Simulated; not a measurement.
The nobelium ion No30+, configuration [Xe] 4f14 5d4. Method: scalar-relativistic Kohn-Sham, SCAN, spin-polarised, spherical densities, finite nucleus; open shells are filled with parallel spins first (spin-orbit coupling, left out, can overturn this in heavy ions); meta-GGA in the generalised Kohn-Sham scheme; Fermi nuclear charge, rms radius 5.9 fm (estimated from 0.836 A^(1/3) + 0.57 fm); computed with a radial shooting solver on a logarithmic mesh with Libxc functionals.

Unscreened Slater integrals over Kohn-Sham orbitals (eV). They are taken over the spin-up orbitals.

integral,value
"F0(5d,5d)",39.113
"F2(5d,5d)",20.752
"F4(5d,5d)",14.394
"F0(5d,5p)",40.539
"F2(5d,5p)",21.489
"G1(5d,5p)",27.096
"G3(5d,5p)",17.318
"F0(5d,5s)",42.154
"G2(5d,5s)",19.509
"F0(5d,4f)",48.675
"F2(5d,4f)",14.875
"F4(5d,4f)",7.5780
"G1(5d,4f)",4.2155
"G3(5d,4f)",4.5768
"G5(5d,4f)",3.8950
"F0(5p,5p)",42.219
"F2(5p,5p)",22.764
"F0(5p,5s)",44.141
"G1(5p,5s)",28.922
"F0(5p,4f)",51.589
"F2(5p,4f)",16.905
"G2(5p,4f)",5.0100
"G4(5p,4f)",4.7430
"F0(5s,5s)",46.526
"F0(5s,4f)",55.744
"G3(5s,4f)",6.4402
"F0(4f,4f)",85.297
"F2(4f,4f)",44.751
"F4(4f,4f)",29.091
"F6(4f,4f)",21.246

Derived for the open shells (J is the average intra-shell exchange parameter used in DFT+U). 5d: Racah B = F2/49 - 5 F4/441 = 0.2603 eV, C = 35 F4/441 = 1.142 eV, C/B = 4.39, F4/F2 = 0.694, J = (F2 + F4)/14 = 2.510 eV.

Timing: the calculation behind this needed 0.27 s of wall time on one thread (processor not recorded).
